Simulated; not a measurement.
Reactions of CH7FGeSi, SMILES `C[SiH](F)[GeH3]`.

Isolated molecules relaxed with PBE0-D4/def2-TZVP; ΔE leaves out vibrations. CCSD(T)/CBS is the MP2 limit (def2-TZVPP, def2-QZVPP) plus CCSD(T) − MP2 in def2-TZVPP, frozen cores. This one scheme is used for every species. DFT in def2-TZVPP. B3LYP here is the variant with VWN-RPA as its local correlation; programs differ in this. Triplets are unrestricted, without spin–orbit coupling. For Ge outer-core shells are correlated without core-valence functions, which leaves a few kJ/mol of doubt a bond. Scalar relativity is left out up to krypton. Each species was taken in one conformer, which may not be the lowest.

```csv
reaction,B2PLYP (kJ/mol),ωB97M-V (kJ/mol),B3LYP-D4 (kJ/mol),CCSD/CBS(def2) (kJ/mol),CCSD(T)/CBS(def2) (kJ/mol)
`C[SiH](F)[GeH3]` + HCl → `C[SiH](Cl)[GeH3]` + H–F,36,32,33,31,28
`C[SiH](F)[GeH3]` → `C[SiH2][GeH2][F]`,77,79,76,83,82
`C[SiH](F)[GeH3]` → `[CH2]` (triplet) + `F[SiH2][GeH3]`,476,491,479,475,487
`C[SiH](F)[GeH3]` + `BO` → `BO[SiH](C)F` + GeH₄,-105,-103,-100,-104,-101
```

Largest T1 diagnostic: 0.014, for `BO`.

Wall times of runs on species here (2 to 11 atoms): PBE0-D4/def2-TZVPP single point (10 runs), 0.15 to 3.3 s each; CCSD(T)/def2-TZVPP single point (10 runs), 0.25 s to 2.6 min each. They ran on 2 to 4 threads of various AMD EPYC, Arm Neoverse and Intel Xeon processors (where recorded). Some hosts were shared with other jobs. The program was a development build.
